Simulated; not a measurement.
All-electron atom: Cm73+ in [Ar] 3d5. All-electron calculation, non-relativistic Kohn-Sham, LB94 model potential, spin-polarised, spherical densities, point nucleus; open shells are filled with parallel spins first (spin-orbit coupling, left out, can overturn this in heavy ions); relativity is left out, which matters for an element this heavy. Program: a radial shooting solver on a logarithmic mesh with Libxc functionals.

Radial electron density D(r) = 4 pi r^2 rho(r):

| r (bohr) | D(r) (e/bohr) | spin D(r) |
|---|---|---|
| 0.0007237 | 3.649 | -0.00000520 |
| 0.000803 | 4.424 | -0.00000629 |
| 0.0008982 | 5.435 | -0.00000772 |
| 0.001005 | 6.662 | -0.00000943 |
| 0.001115 | 8.031 | -0.0000113 |
| 0.001247 | 9.796 | -0.0000137 |
| 0.001395 | 11.91 | -0.0000166 |
| 0.001547 | 14.24 | -0.0000196 |
| 0.001731 | 17.20 | -0.0000234 |
| 0.001921 | 20.42 | -0.0000272 |
| 0.002148 | 24.46 | -0.0000316 |
| 0.002403 | 29.15 | -0.0000359 |
| 0.002666 | 34.12 | -0.0000393 |
| 0.002982 | 40.18 | -0.0000409 |
| 0.003336 | 46.99 | -0.0000383 |
| 0.003701 | 53.95 | -0.0000281 |
| 0.00414 | 62.09 | -0.00000156 |
| 0.004593 | 70.12 | 0.0000495 |
| 0.005138 | 79.12 | 0.000156 |
| 0.005747 | 88.22 | 0.000361 |
| 0.006377 | 96.48 | 0.000709 |
| 0.007132 | 104.8 | 0.00139 |
| 0.007914 | 111.6 | 0.00251 |
| 0.008852 | 117.6 | 0.00467 |
| 0.009901 | 121.8 | 0.00856 |
| 0.01099 | 123.9 | 0.0149 |
| 0.01229 | 124.1 | 0.0267 |
| 0.01374 | 122.6 | 0.0476 |
| 0.01525 | 120.0 | 0.0806 |
| 0.01706 | 116.9 | 0.140 |
| 0.01893 | 114.8 | 0.233 |
| 0.02117 | 114.3 | 0.396 |
| 0.02368 | 116.8 | 0.664 |
| 0.02628 | 122.3 | 1.06 |
| 0.02939 | 131.5 | 1.71 |
| 0.03287 | 142.7 | 2.71 |
| 0.03648 | 153.1 | 4.07 |
| 0.0408 | 161.7 | 6.15 |
| 0.04527 | 165.0 | 8.80 |
| 0.05063 | 161.8 | 12.5 |
| 0.05664 | 151.6 | 17.3 |
| 0.06284 | 137.7 | 22.4 |
| 0.07029 | 121.6 | 28.5 |
| 0.07799 | 109.5 | 34.1 |
| 0.08724 | 102.6 | 39.3 |
| 0.09758 | 102.7 | 42.8 |
| 0.1083 | 106.7 | 43.6 |
| 0.1211 | 110.4 | 41.6 |
| 0.1355 | 108.3 | 36.7 |
| 0.1503 | 98.39 | 30.1 |
| 0.1681 | 79.99 | 22.1 |
| 0.1865 | 59.10 | 15.1 |
| 0.2086 | 37.38 | 8.87 |
| 0.2334 | 20.34 | 4.55 |
| 0.259 | 9.968 | 2.14 |
| 0.2896 | 3.879 | 0.804 |
| 0.324 | 1.235 | 0.250 |
| 0.3595 | 0.3498 | 0.0702 |
| 0.4021 | 0.07095 | 0.0142 |
| 0.4461 | 0.01265 | 0.00256 |
| 0.499 | 0.001476 | 0.000305 |

D(r) has 3 maxima, at r = 0.0118, 0.0456, 0.124 bohr, and minima at 0.0205, 0.0923 bohr, inside which lie 1.95, 11.50 electrons.

Timing: the calculation behind this took 0.14 s on one thread (processor not recorded).
